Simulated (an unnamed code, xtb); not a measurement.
**Two isomers of C4H5ClN2S**

Structure X is `CCc1nsc(Cl)n1`, a singlet and structure Y is `CCc1nc(Cl)ns1`, a singlet. Both are isolated molecules in the gas phase, relaxed with r2SCAN-D4/def2-SVP; the shapes shown needn't be the lowest conformers.

X (Å):

| atom | x (Å) | y (Å) | z (Å) |
| --- | --- | --- | --- |
| C | 1.2294 | 2.6027 | 1.2952 |
| C | 1.0322 | 1.1925 | 0.7386 |
| C | -0.3701 | 0.7006 | 0.9140 |
| C | -2.5253 | 0.8034 | 0.6580 |
| Cl | -4.0763 | 1.3382 | 0.1772 |
| N | -0.6272 | -0.4029 | 1.5932 |
| N | -1.4148 | 1.4109 | 0.3726 |
| S | -2.2792 | -0.6433 | 1.5955 |
| H | 2.2583 | 2.9496 | 1.1174 |
| H | 0.5372 | 3.3092 | 0.8133 |
| H | 1.0429 | 2.6291 | 2.3801 |
| H | 1.2610 | 1.1851 | -0.3419 |
| H | 1.7044 | 0.4693 | 1.2231 |

Y (Å):

```xyz
13

C     1.5269    1.6673    1.8530
C     0.9569    1.6408    0.4408
C    -0.5058    1.3316    0.4060
C    -2.5265    0.8611    1.0512
Cl   -3.7263    0.5306    2.2372
N    -1.2497    1.1066    1.4595
N    -2.8481    0.8733   -0.2185
S    -1.4504    1.2241   -1.0618
H     2.6018    1.8981    1.8250
H     1.3881    0.6971    2.3511
H     1.0200    2.4254    2.4671
H     1.4853    0.8951   -0.1808
H     1.1199    2.6096   -0.0654
```

Runs give these differences E(Y) − E(X): GFN2-xTB −0.073 eV; HF/STO-3G −0.013 eV (at GFN2-xTB geometries); r2SCAN-D4/def2-SVP//GFN2-xTB −0.020 eV.

Question: Estimate E(Y) − E(X) at the level CCSD(T)/def2-SVP + ΔMP2/def2-TZVPP.

Answer: Too close to call at this level: CCSD(T)/def2-SVP + ΔMP2/def2-TZVPP gives E(Y) − E(X) = −0.007 eV.

Level by level:

```json
{"level": "GFN2-xTB", "geometry": "GFN2-xTB", "E(Y) − E(X) (eV)": "−0.073", "departure from the last row (eV)": "−0.066", "job, with rough time for the two": "optimisation"}
{"level": "HF/STO-3G", "geometry": "GFN2-xTB", "E(Y) − E(X) (eV)": "−0.013", "departure from the last row (eV)": "−0.006", "job, with rough time for the two": "single point, 0.52 s"}
{"level": "r2SCAN-D4/def2-SVP//GFN2-xTB", "geometry": "GFN2-xTB", "E(Y) − E(X) (eV)": "−0.020", "departure from the last row (eV)": "−0.012", "job, with rough time for the two": "single point, 4.2 s"}
{"level": "r2SCAN-D4/def2-SVP", "geometry": "r2SCAN-D4/def2-SVP", "E(Y) − E(X) (eV)": "−0.021", "departure from the last row (eV)": "−0.014", "job, with rough time for the two": "optimisation, 50 s"}
{"level": "HF/def2-SVP", "geometry": "r2SCAN-D4/def2-SVP", "E(Y) − E(X) (eV)": "−0.056", "departure from the last row (eV)": "−0.049", "job, with rough time for the two": "part of the CCSD(T) run"}
{"level": "MP2/def2-SVP", "geometry": "r2SCAN-D4/def2-SVP", "E(Y) − E(X) (eV)": "−0.002", "departure from the last row (eV)": "+0.005", "job, with rough time for the two": "part of the CCSD(T) run"}
{"level": "CCSD(T)/def2-SVP", "geometry": "r2SCAN-D4/def2-SVP", "E(Y) − E(X) (eV)": "−0.013", "departure from the last row (eV)": "−0.006", "job, with rough time for the two": "single point"}
{"level": "CCSD(T)/def2-SVP + ΔMP2/def2-TZVPP", "geometry": "r2SCAN-D4/def2-SVP", "E(Y) − E(X) (eV)": "−0.007", "departure from the last row (eV)": "", "job, with rough time for the two": "single point, 89 s"}
```

As drawn, both hold the same kinds of bond in the same numbers.

The largest departure from CCSD(T)/def2-SVP + ΔMP2/def2-TZVPP is that of GFN2-xTB, 0.066 eV. The last row adds to CCSD(T) the change of the MP2 difference between the two basis sets, here +0.006 eV.

With thermal terms from frequencies at re-optimised GFN2-xTB minima (ideal gas, soft modes damped towards free rotors, one conformer each, 298.15 K, 1 atm): on the last row, ΔE + ΔZPE = −0.012, ΔH = −0.010, ΔG = −0.033 eV.

The correlated steps freeze 16 core orbitals. Programs: unnamed code, xtb 6.7.1; the last row on 4 threads of Arm Neoverse V1 on a shared host.

Wall times with 13 atoms in the input: unnamed code (10 runs), 0.26 to 34 s each. They ran on 4 threads of Arm Neoverse V1. Each time covers all that its run computed. The machines were shared, so the times are rough. The unnamed code was a development build.
